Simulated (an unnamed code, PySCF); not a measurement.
In(Cl)2(OH)(OH2) (Cl₂H₃InO₂), SMILES O.[Cl][In]([OH])[Cl] (of its parts, which are bonded in the computed structure), neutral, multiplicity 1. Atoms are numbered in the order given.

```xyz
8

In     0.0286     0.0000    -0.1322
Cl     1.6323     1.6543     0.3552
Cl     0.4927    -2.2747     0.2367
O     -1.5040     0.5316    -1.3636
H     -1.7333    -0.1085    -2.0506
O     -1.6987     0.7495     1.2117
H     -2.1928     0.8821     0.3647
H     -1.5546     1.6283     1.5962
```

Coordinates come from a B3LYP-D3(BJ)/def2-SVP optimisation. The structure was generated by enumeration; whether it is a known compound was not checked. The def2 effective core potentials stand for the cores of In; spin–orbit coupling is left out. The values are those of a single conformer.

Two levels are set side by side: PBE-D3(BJ)/def2-SVP (unnamed code) and B3LYP-D3(BJ)/def2-SVP (unnamed code). Each level has its own optimised geometry; the coordinates shown are those of the second. Frequencies come from the Hessian of PySCF at each geometry. Differences are taken from unrounded values.

| quantity | B3LYP-D3(BJ) |
|---|---|
| mean bond length (Å) | 1.712 |
| bond In1–Cl2 (Å) | 2.355 |
| bond In1–Cl3 (Å) | 2.351 |
| bond In1–O4 (Å) | 2.037 |
| bond In1–O6 (Å) | 2.313 |
| bond O4–H5 (Å) | 0.967 |
| bond O6–H7 (Å) | 0.989 |
| bond O6–H8 (Å) | 0.970 |
| highest harmonic wavenumber (cm⁻¹) | 3842 |
| mean harmonic wavenumber (cm⁻¹) | 985 |
| zero-point energy (kcal/mol) | 25.34 |

Problem. What does PBE-D3(BJ) give, and how far is it from B3LYP-D3(BJ)? (The exact figures need the calculation; the answer reports its results.)

Solution. 
| quantity | PBE-D3(BJ) | PBE-D3(BJ) minus B3LYP-D3(BJ) |
|---|---|---|
| mean bond length (Å) | 1.724 | 0.013 |
| bond In1–Cl2 (Å) | 2.358 | 0.003 |
| bond In1–Cl3 (Å) | 2.355 | 0.004 |
| bond In1–O4 (Å) | 2.065 | 0.028 |
| bond In1–O6 (Å) | 2.328 | 0.015 |
| bond O4–H5 (Å) | 0.977 | 0.010 |
| bond O6–H7 (Å) | 1.011 | 0.021 |
| bond O6–H8 (Å) | 0.979 | 0.009 |
| highest harmonic wavenumber (cm⁻¹) | 3717 | -125 |
| mean harmonic wavenumber (cm⁻¹) | 960 | -24 |
| zero-point energy (kcal/mol) | 24.71 | -0.63 |

GGA bonds tend to be longer and softer than those of functionals with exact exchange. Differences between two approximate levels are no errors against the true value.
